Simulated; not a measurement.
A set of 12 reactions (group exchange), with CCSD(T)/CBS values in kJ/mol:

```
                                                                                 reaction      ΔE
      `[OH][AlH][AlH2]` + `C[CH2][AlH][SiH3]` → `C[CH]([AlH2])[AlH][SiH3]` + `[OH][AlH2]`   -11.5
`[AlH2][NH][SiH2]Cl` + `C[C@@]1(F)C[C@H]1F` → `F[SiH2][NH][AlH2]` + `C[C@@]1(Cl)C[C@H]1F`   -64.5
                                    `C[S][Ge][Cl]` + `COCC=N` → `C[O][Ge][S]C` + `N=CCCl`    25.7
                          `OC[SiH2][SiH3]` + `ClC1=NCO1` → `[SiH3]C1=NCO1` + `OC[SiH2]Cl`  -150.3
                                              `NB(Cl)OC=S` + `FCS` → `NB(F)Cl` + `S=COCS`   -39.4
                                           `Cl[BH][GaH2]` + `CBF` → `CB(F)BCl` + `[GaH3]`    17.2
                                        `C[Se]B(C)F` + `OC(O)O` → `C[Se]C(O)O` + `CB(O)F`   -69.5
                                             `[OH][Sn][Br]` + CH₄ → `[CH3][Sn][OH]` + HBr   184.5
                            `[OH][Al]([F])[SH]` + `N=CCO` → `N=[CH][Al]([F])[SH]` + `OCO`   182.8
                 `[OH][Al]([F])[TeH]` + `NC(F)=C=O` → `[NH2][Al]([F])[TeH]` + `O=C=C(O)F`    85.3
                               `BN(B)C` + `[BH2][GaH][F]` → `[BH2][Ga]([BH2])[F]` + `BNC`   111.3
                                      `COB(C)F` + `O/C=C(\O)F` → `COB(O)F` + `C/C(F)=C\O`  -144.5
```

Program: an electronic-structure code. Geometries: PBE0-D4/def2-TZVP. ΔE: electronic, gas phase. CCSD(T)/CBS adds triple-zeta CCSD(T) − MP2 to the extrapolated MP2 energy (def2 sets, frozen cores). This one scheme is used for every species. Double bonds are as drawn, so ΔE can hold a change between cis and trans. Functionals use def2-TZVPP. B3LYP here is the variant with VWN-RPA as its local correlation; programs differ in this. Elements past krypton have def2 core potentials. For Br, Ga, Ge, Se, Sn, Te outer-core shells are correlated without core-valence functions, which leaves a few kJ/mol of doubt a bond. Scalar relativity is left out up to krypton. One conformer a species, not always the lowest.

Task: Give the mean, mean absolute and largest difference (level minus CCSD(T)/CBS, kJ/mol) for: PBE0-D4, ωB97X-V, r2SCAN, PBE0, B3LYP, HF/def2-TZVPP, MP2/def2-TZVPP, SCS-MP2/def2-TZVPP, CCSD(T)/def2-TZVPP, HF/def2-QZVPP, MP2/def2-QZVPP, SCS-MP2/def2-QZVPP, HF/CBS(def2), MP2/CBS(def2). (An estimate is asked.)

Result: the program gave:
| level | mean | mean absolute | largest |
| --- | --- | --- | --- |
| PBE0-D4 | 4.7 | 7.2 | 21.1 |
| ωB97X-V | 2.0 | 4.7 | 11.3 |
| r2SCAN | 4.0 | 5.1 | 16.0 |
| PBE0 | 5.2 | 7.7 | 21.4 |
| B3LYP | 3.1 | 5.3 | 11.4 |
| HF/def2-TZVPP | 3.6 | 8.3 | 14.5 |
| MP2/def2-TZVPP | -1.3 | 4.7 | -10.4 |
| SCS-MP2/def2-TZVPP | -1.5 | 3.2 | 7.5 |
| CCSD(T)/def2-TZVPP | -0.5 | 3.1 | -10.2 |
| HF/def2-QZVPP | 3.4 | 8.5 | -15.5 |
| MP2/def2-QZVPP | -1.1 | 5.3 | -11.5 |
| SCS-MP2/def2-QZVPP | -1.4 | 3.9 | 7.4 |
| HF/CBS(def2) | 3.4 | 8.5 | -15.6 |
| MP2/CBS(def2) | -0.8 | 6.1 | -11.8 |

The largest T1 diagnostic in the set is 0.016, for `[CH3][Sn][OH]` (customary mark 0.02).

CCSD(T)/CBS is a level of theory with its own doubt, and the functionals carry their triple-zeta basis error, so these figures describe this set and don't rank the functionals.

Wall times of runs on species here (2 to 15 atoms): PBE0-D4/def2-TZVPP single point (48 runs), 0.25 to 7.5 s each on 2 to 4 threads; wB97X-V/def2-TZVPP single point (48 runs), 0.75 to 17 s each on 2 to 4 threads; CCSD(T)/def2-QZVPP single point (8 runs), 3.1 to 36 s each on 2 threads, plus one NVIDIA H100 GPU for 4 of the runs; PBE0-D4/def2-TZVP relaxation (48 runs), 0.85 s to 5.4 min each on 2 to 4 threads; CCSD(T)/def2-TZVPP single point (48 runs), 0.55 s to 23 min each on 2 to 4 threads, plus one NVIDIA H100 GPU for 2 of the runs; PBE0-D4/def2-TZVP vibrational analysis (38 runs), 1.7 s to 5.4 min each on 2 to 4 threads. They ran on various AMD EPYC, Arm Neoverse and Intel Xeon processors (where recorded). Some hosts and some GPUs were shared, and the program was a development build.
